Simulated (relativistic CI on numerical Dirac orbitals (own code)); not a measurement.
**At XLIV: sensitivity of the levels to the model**

Base calculation: Dirac-Coulomb-Breit CI, separate exchange-only KLI orbitals for each configuration, a model potential for QED, unscaled Slater integrals.

CI space (outside the closed core [Ar] 3d10): 4s2.4p6.4d6, 4s2.4p6.4d5.4f, 4s2.4p5.4d7, 4s.4p6.4d7, 4s2.4p5.4d6.4f, 4s.4p6.4d6.4f, 4s2.4p6.4d5.5s, 4s2.4p6.4d4.4f.5s, 4s2.4p6.4d5.5d, 4s.4p6.4d6.5s, 4s2.4p6.4d5.6s, 4p6.4d8, 4p5.4d9, 4p5.4d8.4f, 4s2.4p6.4d4.5s2, 4s2.4p6.4d3.4f.5s2, 4s2.4p5.4d4.4f.5s2, 4s.4p6.4d4.4f.5s2. Double excitations out of closed p, d and f shells are left out; levels of such configurations are missing from the list, as are those of other unlisted configurations, and high levels can miss mixing partners.

Variants: (1) only the first configuration. Shifts of the energy above 4s2.4p6.4d6 3F_4, in cm⁻¹, for the lowest level and the first level of each name with at least 55 % of one term (blank where a level changes its place among those of its configuration and J or its character, or is not in the variant):

```tsv
Level	Base	Δ(1)
4s2.4p6.4d6 3F_4	0	0
4s2.4p6.4d6 5D_3	266845	+79
4s2.4p6.4d6 3G_5	305486	+2679
4s2.4p6.4d6 3H_6	305800	+4169
4s2.4p6.4d6 3P_1	397422	-1916
4s2.4p6.4d6 3F_3	406703	-1412
4s2.4p6.4d6 5D_2	560438	-978
4s2.4p6.4d6 5D_0	574980	-4181
4s2.4p6.4d6 3H_5	602774	+1982
4s2.4p6.4d6 1I_6	617249	+3462
4s2.4p6.4d6 1D_2	793383	-4634
4s2.4p6.4d6 1S_0	868102	-9008
4s2.4p5.4d7 5G°_6	1940191	
4s2.4p5.4d7 3P°_0	1979794
```

At this charge energies of transitions that change n are usually good to better than 1 %, and those within a shell (Δn = 0) to a few per cent.

Ionisation energy from the two ground configurations alone: base 2203.12 eV. The NIST ASD value (theoretical) is 2203 eV.

LS names give the leading component of a level, which can be under half, so a name can repeat, a term be missing and a line seem to break the LS rules.

Timing: of two timed runs behind this, the shorter took 0.1 s of wall time and the longer 12 s, on one thread of Intel Xeon Platinum 8259CL (Skylake/Cascade Lake). The hosts were shared with other jobs, which can slow a run.
